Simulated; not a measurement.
A set of 12 reactions (hydrogenolysis), with CCSD(T)/CBS values in kJ/mol:

```csv
reaction,ΔE
`[CH3][Al]1[CH]=[C]1F` + H₂ → `[CH3][Al]1[CH]=[CH]1` + H–F,-79.8
`F[C@H]1[SiH2][C@@H]1Cl` + H₂ → `ClC1C[SiH2]1` + H–F,-131.1
`SS[SiH2]Cl` + H₂ → `[SiH3]SS` + HCl,81.0
`[NH2][AlH][CH2]Cl` + H₂ → `[AlH2][CH2]Cl` + NH₃,88.7
`C[Se]C(O)O` + H₂ → `C[SeH]` + `OCO`,-53.1
`Cl[SiH]1BCN1` + H₂ → `B1CN[SiH2]1` + HCl,96.3
`C=C(F)C(F)(F)F` + H₂ → `C=C(F)C(F)F` + H–F,-57.0
`C[SiH](F)P` + H₂ → `C[SiH2]P` + H–F,115.5
`F[BH][GeH2][F]` + H₂ → `[F][GeH3]` + `BF`,-37.4
`OC(O)(F)[SiH3]` + H₂ → `OC(O)[SiH3]` + H–F,-52.9
`B[CH]([GaH2])CO` + H₂ → `B[CH2][GaH2]` + CH₃OH,-1.2
`C[Se][SiH](F)Cl` + H₂ → `C[Se][SiH2]Cl` + H–F,115.7
```

Gas-phase electronic energies from the program, PBE0-D4/def2-TZVP geometries. CCSD(T)/CBS is the MP2 limit (def2-TZVPP, def2-QZVPP) plus CCSD(T) − MP2 in def2-TZVPP, frozen cores. This one scheme is used for every species. Functionals use def2-TZVPP. B3LYP here is the variant with VWN-RPA as its local correlation; programs differ in this. For Ga, Ge, Se outer-core shells are correlated without core-valence functions, which leaves a few kJ/mol of doubt a bond. Scalar relativity is left out up to krypton. Each species was taken in one conformer, which may not be the lowest. Close contacts that the SMILES don't draw, and that count in the energies: Cl···Al 2.70 Å in `[NH2][AlH][CH2]Cl`; O···Ga 2.13 Å in `B[CH]([GaH2])CO`.

Give the mean, mean absolute and largest difference (level minus CCSD(T)/CBS, kJ/mol) for: PBE0-D4, B3LYP-D4, ωB97M-V, B2PLYP, PBE, HF/def2-TZVPP, MP2/def2-TZVPP, CCSD/def2-TZVPP, CCSD(T)/def2-TZVPP, HF/def2-QZVPP, MP2/def2-QZVPP, SCS-MP2/def2-QZVPP, MP2/CBS(def2), CCSD/CBS(def2). (Estimate.)

The calculation gave: 
```tsv
level	mean	mean absolute	largest
PBE0-D4	1.4	5.7	13.0
B3LYP-D4	4.3	6.2	17.3
ωB97M-V	4.9	5.7	14.0
B2PLYP	0.2	6.1	-12.3
PBE	3.3	9.4	25.2
HF/def2-TZVPP	-13.3	15.3	-44.7
MP2/def2-TZVPP	2.2	3.9	8.8
CCSD/def2-TZVPP	-4.6	5.1	-11.0
CCSD(T)/def2-TZVPP	-0.3	3.3	-6.9
HF/def2-QZVPP	-13.4	15.5	-46.5
MP2/def2-QZVPP	2.3	5.1	8.4
SCS-MP2/def2-QZVPP	-0.6	2.4	-7.7
MP2/CBS(def2)	2.5	6.0	11.3
CCSD/CBS(def2)	-4.2	4.2	-8.9
```

The largest T1 diagnostic in the set is 0.014, for `[CH3][Al]1[CH]=[C]1F` (customary mark 0.02).

CCSD(T)/CBS is a level of theory with its own doubt, and the functionals carry their triple-zeta basis error, so these figures describe this set and don't rank the functionals.

Wall times of runs on species here (2 to 13 atoms): PBE0-D4/def2-TZVPP single point (31 runs), 0.05 to 7 s each on 2 to 4 threads, plus one NVIDIA H100 GPU for one of the runs; B97M-V/def2-TZVPP single point (27 runs), 0.15 to 19 s each on 2 to 4 threads; MP2/def2-QZVPP single point (24 runs), 8.5 to 44 s each on 2 to 4 threads, plus one NVIDIA H100 GPU for one of the runs; PBE0-D4/def2-TZVP vibrational analysis (27 runs), 0.15 s to 5.1 min each on 2 to 4 threads. They ran on various AMD EPYC, Arm Neoverse and Intel Xeon processors (where recorded). Some hosts and some GPUs were shared, and the program was a development build.
